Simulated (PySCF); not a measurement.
NMR parameters of SnH2Me(OAc)

SnH2Me(OAc), C3H8O2Sn, point group C1.

Cartesian coordinates in Å; atom numbers follow the order of the lines, from 1:
```xyz
14

Sn    0.786    1.150    0.533
H     0.687    1.087    2.235
H     2.357    1.042   -0.125
C    -0.337    2.781   -0.286
H     0.080    3.740    0.052
H    -1.383    2.707    0.043
H    -0.303    2.741   -1.383
O    -0.374   -0.382   -0.269
C     0.147   -1.512    0.137
C    -0.562   -2.745   -0.343
O     1.135   -1.534    0.855
H    -0.048   -3.643    0.016
H    -0.605   -2.742   -1.441
H    -1.601   -2.733    0.021
```

GIAO calculations in PySCF 2.14 on the PBE0-D3(BJ)/def2-SVP structure: isolated species, scalar relativity only through the core potential, equivalent atoms averaged; basis pcSseg-1 (def2-TZVP on Sn).

(1) Give the isotropic shieldings (ppm) with KT2, PBE0.

(2) And the chemical shifts, against references computed in the same way?

(3) Which part of the shielding of O11 depends on the functional?

## Answers

(1) 
| atoms | environment | KT2 | PBE0 |
| --- | --- | --- | --- |
| O11 | oxygen bonded to C | -97.6 | -111.8 |
| O8 | oxygen bonded to C, Sn | 64.2 | 73.3 |
| C9 | carbon bonded to C, 2 O | 13.6 | 2.0 |
| C10 | carbon bonded to C, 3 H | 164.3 | 163.7 |
| C4 | carbon bonded to Sn, 3 H | 187.8 | 190.1 |
| H2/H3 | hydrogen on a Sn bonded to C, O | 25.29 | 25.51 |
| H12/H13/H14 | hydrogen on a carbon bonded to C | 29.13 | 29.19 |
| H5/H6/H7 | hydrogen on a carbon bonded to Sn | 30.75 | 30.87 |
| HOMO–LUMO gap (eV) | – | 5.19 | 7.57 |

(2) 
| atoms | nucleus, reference | KT2 | PBE0 |
| --- | --- | --- | --- |
| O11 | $^{17}$O, H2O | 428.3 | 446.4 |
| O8 | $^{17}$O, H2O | 266.4 | 261.2 |
| C9 | $^{13}$C, TMS | 169.6 | 182.4 |
| C10 | $^{13}$C, TMS | 18.9 | 20.8 |
| C4 | $^{13}$C, TMS | -4.6 | -5.7 |
| H2/H3 | $^{1}$H, TMS | 5.89 | 5.76 |
| H12/H13/H14 | $^{1}$H, TMS | 2.05 | 2.08 |
| H5/H6/H7 | $^{1}$H, TMS | 0.43 | 0.40 |

(3) Diamagnetic: KT2 405, PBE0 405 ppm; paramagnetic: KT2 -503, PBE0 -516 ppm. The diamagnetic part, set mainly by inner electrons, hardly moves; the paramagnetic part goes with low-lying magnetically allowed excitations and carries the spread.

Sn is described by an effective core potential, so it has no shielding of its own here; spin–orbit effects on the atoms bonded to it, which can be large, are absent, and the values of these neighbours are rough. Unscaled 17O shifts of doubly bonded oxygen tend to come out too high, by tens of ppm or more. Experimental scales use liquid or dissolved standards, which lie at an offset from isolated H2O (liquid H2O: subtract about 36 ppm).

Wall time of the runs with 14 atoms in the input: PBE0/pcSseg-1 Sn:def2-TZVP NMR shielding, 74 s; KT2/pcSseg-1 Sn:def2-TZVP NMR shielding, 81 s. They ran on one thread of AMD EPYC. The times give a sense of scale, and aren't a controlled comparison. The hosts were shared with other jobs.
